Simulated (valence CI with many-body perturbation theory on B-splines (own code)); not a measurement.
**Cm⁶³⁺: electric-dipole lines**

Method: valence CI with perturbative core correlation (CI+MBPT): five valence electrons over a frozen Dirac-Fock core [Ar] 3d10, a basis of 9 s, 9 p, 8 d, 6 f, 3 g, 1 h functions for each j, with the one-electron correlation potential Σ1, the two-electron term Σ2, the three-electron term Σ3, Breit, model QED; selected CI, second order for the rest (own B-spline code, finite nucleus).

No measured spectrum was set against this ion. As an estimate, large intervals hold to a few tenths of a per cent, small ones and those within an open d or f shell to about a per cent. Among the levels kept, up to 520 cm⁻¹ of a level comes from second order outside the variational space, and about a tenth of that is noise between levels of different J, which matters for small intervals.

Lines 101 to 150 of 225 in falling wavelength, among levels below 969.64 eV, chosen from the strongest by gf and those to the six lowest levels. Wavelengths and rates use the calculated energies. Electric multipoles are in the length gauge, E1 and E2 with the static RPA response of the core. Weak lines are less certain than strong ones. Lines between different terms over intervals too small for the method are left out, as are lines whose strength nearly cancels. Where a level lies close to another of its J and parity, the split of strength between their lines is uncertain. The highest levels of a list are the least certain.

Levels are named by their leading jj configuration (3d3/2^4 stands for four electrons in 3d with j = 3/2), which in mixed levels can hold well under half, so a name can repeat and another be missing. Letters in brackets count levels of one name in rising energy.

```
λ vac (Å)                               Upper                               Lower   A (s⁻¹)  S (a.u.)
    43.62          (4s^2 4p1/2^2 4f7/2) J=7/2          (4s^2 4p1/2^2 4d5/2) J=5/2  4.25e+11  1.39e-01
    40.71  (4s^2 4p1/2 4p3/2 4d5/2) J=7/2 [a]          (4s^2 4p1/2 4p3/2^2) J=5/2  2.31e+09  6.16e-04
    40.70  (4s^2 4p1/2 4p3/2 4d5/2) J=3/2 [a]          (4s^2 4p1/2 4p3/2^2) J=1/2  5.88e+09  7.82e-04
    40.34  (4s 4p1/2^2 4p3/2 4d5/2) J=3/2 [a]          (4s 4p1/2^2 4p3/2^2) J=3/2  3.19e+11  4.14e-02
    40.09  (4s 4p1/2^2 4p3/2 4d5/2) J=3/2 [a]          (4s 4p1/2^2 4p3/2^2) J=1/2  8.63e+10  1.10e-02
    39.43      (4s^2 4p1/2 4d3/2 4d5/2) J=7/2      (4s^2 4p1/2 4p3/2 4d3/2) J=7/2  2.07e+11  5.02e-02
    39.40  (4s^2 4p1/2 4p3/2 4d5/2) J=3/2 [a]          (4s^2 4p1/2 4p3/2^2) J=5/2  6.80e+10  8.21e-03
    39.12      (4s^2 4p1/2 4d3/2 4d5/2) J=5/2      (4s^2 4p1/2 4p3/2 4d3/2) J=7/2  3.78e+10  6.69e-03
    39.05  (4s^2 4p1/2 4p3/2 4d5/2) J=5/2 [a]          (4s^2 4p1/2 4p3/2^2) J=5/2  4.18e+11  7.38e-02
    39.04  (4s^2 4p1/2 4p3/2 4f5/2) J=5/2 [b]  (4s^2 4p1/2 4p3/2 4d3/2) J=3/2 [b]  1.35e+11  2.38e-02
    39.02  (4s^2 4p1/2 4p3/2 4f5/2) J=7/2 [a]  (4s^2 4p1/2 4p3/2 4d3/2) J=5/2 [b]  6.67e+10  1.56e-02
    38.98  (4s^2 4p1/2 4p3/2 4f5/2) J=5/2 [a]  (4s^2 4p1/2 4p3/2 4d3/2) J=5/2 [b]  1.03e+11  1.81e-02
    38.96      (4s^2 4p1/2 4d3/2 4d5/2) J=9/2      (4s^2 4p1/2 4p3/2 4d3/2) J=7/2  2.49e+11  7.27e-02
    38.64  (4s^2 4p1/2 4p3/2 4f5/2) J=5/2 [b]  (4s^2 4p1/2 4p3/2 4d3/2) J=5/2 [b]  1.37e+11  2.34e-02
    38.47  (4s^2 4p1/2 4p3/2 4d5/2) J=3/2 [a]          (4s^2 4p1/2 4p3/2^2) J=3/2  5.70e+11  6.41e-02
    38.44      (4s^2 4p1/2 4d3/2 4d5/2) J=7/2  (4s^2 4p1/2 4p3/2 4d3/2) J=5/2 [a]  3.22e+11  7.23e-02
    38.40  (4s 4p1/2^2 4p3/2 4d5/2) J=5/2 [a]          (4s 4p1/2^2 4p3/2^2) J=5/2  6.14e+11  1.03e-01
    38.40      (4s 4p1/2^2 4p3/2 4d5/2) J=1/2          (4s 4p1/2^2 4p3/2^2) J=3/2  8.47e+10  4.73e-03
    38.30      (4s^2 4p1/2 4d3/2 4d5/2) J=5/2  (4s^2 4p1/2 4p3/2 4d3/2) J=3/2 [a]  2.68e+11  4.46e-02
    38.17      (4s 4p1/2^2 4p3/2 4d5/2) J=1/2          (4s 4p1/2^2 4p3/2^2) J=1/2  9.79e+11  5.37e-02
    38.16          (4s^2 4p1/2^2 4d5/2) J=5/2          (4s^2 4p1/2^2 4p3/2) J=3/2  8.69e+11  1.43e-01
    38.14      (4s^2 4p1/2 4d3/2 4d5/2) J=5/2  (4s^2 4p1/2 4p3/2 4d3/2) J=5/2 [a]  4.59e+11  7.54e-02
    38.14  (4s^2 4p1/2 4p3/2 4d5/2) J=5/2 [a]          (4s^2 4p1/2 4p3/2^2) J=3/2  1.70e+11  2.79e-02
    37.98  (4s 4p1/2^2 4p3/2 4d5/2) J=3/2 [b]          (4s 4p1/2^2 4p3/2^2) J=3/2  1.17e+11  1.27e-02
    37.89  (4s^2 4p1/2 4p3/2 4d5/2) J=3/2 [b]          (4s^2 4p1/2 4p3/2^2) J=1/2  9.14e+11  9.81e-02
    37.80      (4s^2 4p1/2 4d3/2 4d5/2) J=3/2  (4s^2 4p1/2 4p3/2 4d3/2) J=1/2 [a]  2.62e+11  2.79e-02
    37.79      (4s^2 4p1/2 4d3/2 4d5/2) J=3/2  (4s^2 4p1/2 4p3/2 4d3/2) J=3/2 [a]  6.27e+11  6.69e-02
    37.76  (4s 4p1/2^2 4p3/2 4d5/2) J=3/2 [b]          (4s 4p1/2^2 4p3/2^2) J=1/2  7.52e+11  7.99e-02
    37.66      (4s^2 4p1/2 4p3/2 4d5/2) J=1/2          (4s^2 4p1/2 4p3/2^2) J=1/2  1.21e+12  6.36e-02
    37.64      (4s^2 4p1/2 4d3/2 4d5/2) J=3/2  (4s^2 4p1/2 4p3/2 4d3/2) J=5/2 [a]  1.30e+11  1.37e-02
    37.58  (4s 4p1/2^2 4p3/2 4d5/2) J=5/2 [b]          (4s 4p1/2^2 4p3/2^2) J=3/2  1.52e+12  2.39e-01
    37.57  (4s 4p1/2^2 4p3/2 4d5/2) J=7/2 [a]          (4s 4p1/2^2 4p3/2^2) J=5/2  9.29e+11  1.95e-01
    37.56      (4s^2 4p1/2 4d3/2 4d5/2) J=1/2  (4s^2 4p1/2 4p3/2 4d3/2) J=1/2 [a]  9.02e+11  4.71e-02
    37.55      (4s^2 4p1/2 4d3/2 4d5/2) J=1/2  (4s^2 4p1/2 4p3/2 4d3/2) J=3/2 [a]  2.53e+11  1.32e-02
    37.41  (4s^2 4p1/2 4p3/2 4d5/2) J=5/2 [b]          (4s^2 4p1/2 4p3/2^2) J=5/2  3.23e+11  5.01e-02
    37.39  (4s 4p1/2^2 4p3/2 4d5/2) J=3/2 [a]          (4s 4p1/2^2 4p3/2^2) J=5/2  1.40e+11  1.44e-02
    37.17  (4s^2 4p1/2 4p3/2 4d5/2) J=7/2 [b]          (4s^2 4p1/2 4p3/2^2) J=5/2  1.64e+12  3.32e-01
    36.76  (4s^2 4p1/2 4p3/2 4d5/2) J=3/2 [b]          (4s^2 4p1/2 4p3/2^2) J=5/2  1.48e+11  1.45e-02
    36.58  (4s^2 4p1/2 4p3/2 4d5/2) J=5/2 [b]          (4s^2 4p1/2 4p3/2^2) J=3/2  1.78e+12  2.58e-01
    36.49  (4s 4p1/2^2 4p3/2 4d5/2) J=7/2 [b]          (4s 4p1/2^2 4p3/2^2) J=5/2  6.23e+11  1.20e-01
    36.41  (4s^2 4p1/2 4p3/2 4f5/2) J=7/2 [b]      (4s^2 4p1/2 4p3/2 4d3/2) J=7/2  3.87e+10  7.39e-03
    35.95  (4s^2 4p1/2 4p3/2 4d5/2) J=3/2 [b]          (4s^2 4p1/2 4p3/2^2) J=3/2  2.52e+08  2.31e-05
    35.80          (4s^2 4p1/2^2 4f5/2) J=5/2          (4s^2 4p1/2^2 4d3/2) J=3/2  7.07e+11  9.60e-02
    35.80  (4s^2 4p1/2 4p3/2 4f5/2) J=5/2 [a]  (4s^2 4p1/2 4p3/2 4d3/2) J=3/2 [a]  6.65e+11  9.04e-02
    35.74      (4s^2 4p1/2 4p3/2 4d5/2) J=1/2          (4s^2 4p1/2 4p3/2^2) J=3/2  1.43e+11  6.43e-03
    35.69  (4s^2 4p1/2 4p3/2 4f5/2) J=7/2 [a]  (4s^2 4p1/2 4p3/2 4d3/2) J=5/2 [a]  4.28e+11  7.69e-02
    35.57  (4s^2 4p1/2 4p3/2 4f5/2) J=7/2 [b]  (4s^2 4p1/2 4p3/2 4d3/2) J=5/2 [a]  6.29e+11  1.12e-01
    35.51  (4s^2 4p1/2 4p3/2 4f5/2) J=5/2 [b]  (4s^2 4p1/2 4p3/2 4d3/2) J=3/2 [a]  2.41e+11  3.19e-02
    35.49      (4s^2 4p1/2 4p3/2 4f5/2) J=3/2  (4s^2 4p1/2 4p3/2 4d3/2) J=1/2 [a]  6.47e+11  5.71e-02
    35.49      (4s^2 4p1/2 4p3/2 4f5/2) J=3/2  (4s^2 4p1/2 4p3/2 4d3/2) J=3/2 [a]  8.45e+10  7.46e-03
```

Cost: the run behind this took 4.1 min of wall time on one thread of Arm Neoverse V1. The host was shared, so the time is rough.
